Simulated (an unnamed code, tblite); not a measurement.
Cost and result up the ladder for InCl2(OiPr) (C₃H₇Cl₂InO) (14 atoms). Charge 0, multiplicity 1. Geometry: PBE0-D4/def2-SVP.

```tsv
atom	x (Å)	y (Å)	z (Å)
In1	1.251	1.830	1.261
Cl2	2.474	0.498	2.739
Cl3	1.222	4.129	1.583
O4	0.282	1.062	-0.286
C5	0.090	-0.333	-0.445
C6	-0.612	-0.523	-1.778
C7	-0.700	-0.916	0.715
H8	1.070	-0.849	-0.491
H9	-1.596	-0.030	-1.761
H10	-0.756	-1.592	-1.999
H11	-0.018	-0.074	-2.587
H12	-0.150	-0.800	1.664
H13	-1.674	-0.408	0.805
H14	-0.884	-1.993	0.578
```

The unnamed code on 2 threads of AMD EPYC 7R13 on a shared host and a share (18 GiB) of an NVIDIA H100 80GB HBM3. Times are rough, summed over both states, and most runs start from the orbitals of an earlier one. PBE0-D4/def2-TZVP serves as the yardstick here, not as an exact answer. The other state is a doublet.

In the def2 sets In takes a core potential; there is no spin–orbit coupling. The xTB rows come from tblite. B3LYP takes the VWN-RPA correlation. HOMO above LUMO, or a gap near zero within one spin, warns that the state may not be the lowest or that an electron is smeared out.

Raw xTB energies of ions are shifted by several eV.

| level | functions | wall time | vertical IE (eV) | difference from PBE0-D4/def2-TZVP (eV) | remarks |
| --- | --- | --- | --- | --- | --- |
| GFN2-xTB | 50 | – | 13.93 | 4.03 | – |
| GFN1-xTB | 57 | – | 14.31 | 4.40 | – |
| PBE0-D4/def2-TZVP | 290 | 15 s | 9.91 | 0.00 | – |
| PBE-D4/def2-TZVP (with forces) | 290 | 18 s | 9.56 | -0.35 | gap within one spin near zero (+1 doublet) |
| B3LYP-D4/def2-TZVP | 290 | 20 s | 9.96 | 0.05 | – |
